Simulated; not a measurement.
Spin moment (Bohr magnetons)/spin density at the nucleus (e/bohr^3) across the periodic table, ions of charge +4 in their NIST ground configurations, period by period with the f blocks last; some elements are not shown. All-electron calculation, scalar-relativistic Kohn-Sham, r2SCAN, spin-polarised, spherical densities, finite nucleus; open shells are filled with parallel spins first (spin-orbit coupling, left out, can overturn this in heavy ions); meta-GGA in the generalised Kohn-Sham scheme; Fermi nuclear charge, rms radius of each element as measured or else 0.836 A^(1/3) + 0.57 fm. Program: a radial shooting solver on a logarithmic mesh with Libxc functionals.

N 1/8.95  F 1/0.0390  Ne 2/0.0141
Mg 2/-0.127  Al 1/-0.0847  P 1/11.1  Cl 1/-0.0167  Ar 2/0.117
K 3/0.337  Ca 2/0.382  Sc 1/0.231  V 1/-0.254  Cr 2/-0.495  Mn 3/-0.739  Fe 4/-0.996  Co 5/-1.29  Ni 4/-1.01  Cu 3/-0.765  Zn 2/-0.531  Ga 1/-0.286  As 1/32.9  Br 1/-0.857  Kr 2/-1.04
Rb 3/-0.896  Sr 2/0.178  Nb 1/-1.24  Mo 2/-2.44  Tc 3/-3.61  Ru 4/-4.70  Rh 5/-5.72  Pd 4/-4.35  Ag 3/-3.08  Cd 2/-1.91  In 1/-0.881  Sb 1/69.2  I 1/-2.47  Xe 2/-3.49
Cs 3/-3.76  Ba 2/-0.786  Lu 1/2.11  Ta 1/-6.66  W 2/-13.7  Re 3/-21.0  Os 4/-28.7  Ir 5/-37.2  Pt 4/-30.0  Au 3/-22.7  Hg 2/-15.6  Tl 1/-8.24  Bi 1/438  At 1/-22.9  Rn 2/-38.2
Fr 3/-50.1  Ra 2/-24.7  Lr 1/-2.25  Db 1/-44.3  Sg 2/-96.2  Bh 3/-154  Hs 4/-218
La 1/0.132  Pr 1/0.553  Nd 2/1.36  Pm 3/2.38  Sm 4/3.59  Eu 5/5.01  Gd 6/6.63  Tb 7/8.50  Dy 6/8.20  Ho 5/7.61  Er 4/6.68  Tm 3/5.47  Yb 2/3.93
Ac 1/-9.45  Pa 1/-1.31  U 2/-2.04  Np 3/-3.41  Pu 4/-5.32  Am 5/-7.56  Cm 6/-9.82  Bk 7/-11.7  Cf 6/-11.1  Es 5/-10.8  Fm 4/-9.63  Md 3/-7.53  No 2/-4.90

Cost: 85 timed runs behind this needed 0.16 to 0.56 s of wall time each (median 0.32 s), on one thread (processor not recorded).
